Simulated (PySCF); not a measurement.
These are M06-2X/def2-TZVP // PBE0-D3(BJ)/def2-SVP run with PySCF values and carry that method's errors. Gas-phase values, no solvent. Delta-SCF ions had no search for a lower state. 

Reference species: [Al(CH3)3(NH3)] (neutral, multiplicity 1).

```yaml
vertical ionisation energy (Delta-SCF): 8.96 eV
HOMO–LUMO gap: 8.39 eV
```

Changed species: [Al(CH3)3(CH3CN)] (adduct with CH3CN; the reference has adduct with NH3).

Task: Give the shifts of the vertical ionisation energy (Delta-SCF) and HOMO–LUMO gap.

Result: the vertical ionisation energy (Delta-SCF) decreases by 0.34 eV, to 8.62 eV; the HOMO–LUMO gap drops by 0.41 eV, to 7.98 eV.
